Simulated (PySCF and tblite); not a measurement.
Results of a calculation; reference values are marked as such.
System: C₆H₇FO₂, numbered as in [CH:1]#[C:2][C@@H:3]([CH3:4])[C@@H:5]([F:6])[C:7](=[O:8])[OH:9].

For the shift of H on O9 from O9 to O8: electronic barrier 29.17 kcal/mol, zero-point change -3.10 kcal/mol, thermal and entropy terms at 400 K a further 0.25 kcal/mol (symmetry numbers apart). The minimum is C1, the saddle C1. Level: BP86/pcSseg-1 + D3(BJ) on B3LYP-D3(BJ)/def2-SVP stationary points, with GFN2-xTB thermal terms. Rate constants are transition-state-theory values, counting equivalent paths, without tunnelling. Run with tblite and PySCF.

**Question.** How many equivalent paths lead out of the minimum?

**Answer.** 1: the symmetry number of the minimum is 1, that of the saddle displaced along its mode 1.

**Question.** Work out the rate at 400 K.

**Answer.** ΔG‡ = 26.32 kcal/mol; k_B T/h = 8.3×10¹² s⁻¹; exp(−ΔG‡/RT) = 4.2×10⁻¹⁵; times 1 gives k = 0.035 s⁻¹.

Tunnelling of the moving H, left out here, will speed the real process. In real samples such hydrogens mostly exchange between molecules or through solvent, far faster than by this path.

Cost: the run behind this (16 atoms in its input) took 11 min (wall time) on one thread of AMD EPYC 9R14, with a peak memory of 0.77 GiB. The host was shared, so the time is rough.
